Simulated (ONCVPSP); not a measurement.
## Configuration tests for radium (ONCV)

ONCVPSP 4.0.1 input, shortened (lines: element, Z, core and valence counts, functional; n l f; lmax; l rc ep ncon nbas qcut; lloc lpopt rc5 dvloc0; l nproj debl; icmod fcfact rcfact), PBE, scalar-relativistic:

```
  Ra 88.00   13    2        4      upf
    1    0    2.00
    2    0    2.00
    2    1    6.00
    3    0    2.00
    3    1    6.00
    3    2   10.00
    4    0    2.00
    4    1    6.00
    4    2   10.00
    4    3   14.00
    5    0    2.00
    5    1    6.00
    5    2   10.00
    6    0    2.00
    6    1    6.00
    2
    0    2.75    0.00    4    8    5.40
    1    3.50    0.00    4    9    3.20
    2    2.95    0.36    4    7    2.90
    4    3    2.75    0.00
    0    2    3.90
    1    2    3.00
    2    2    2.60
    0    0.00    0.00
```

In the s channel the program set the typed energies aside and used -1.736, 0.050 Ha. In the p channel the program set the typed energies aside and used -1.053, 0.050 Ha. In the d channel the program set the typed energies aside and used 0.050, 2.650 Ha.

Energies are relative to the spin-unpolarised reference configuration 6s2 6p6; without spin polarisation the order of configurations can differ from experiment.

(1) Give the all-electron excitation energy and the error of the potential for: 6s2 6p6 7s2; 6s2 6p6 7s1; 6s2 6p6 7s1.5; 6s2 6p5 7s2.

Levels in the configuration 6s2 6p6 7s1.5:

```tsv
level	all-electron (eV)	pseudo (eV)
6s	-37.676	-37.675
6p	-19.265	-19.269
7s	-5.423	-5.427
```

Results:

(1)

| valence configuration | charge | ΔE all-electron (eV) | error AE − PS (meV) |
| --- | --- | --- | --- |
| 6s2 6p6 7s2 | 0 | -15.593 | +10.0 |
| 6s2 6p6 7s1 | +1 | -10.147 | +5.2 |
| 6s2 6p6 7s1.5 | +0.5 | -13.423 | +7.9 |
| 6s2 6p5 7s2 | +1 | 5.205 | -56 |

Cost: the ONCVPSP run behind this needed 4.6 s of wall time on one thread (processor not recorded).
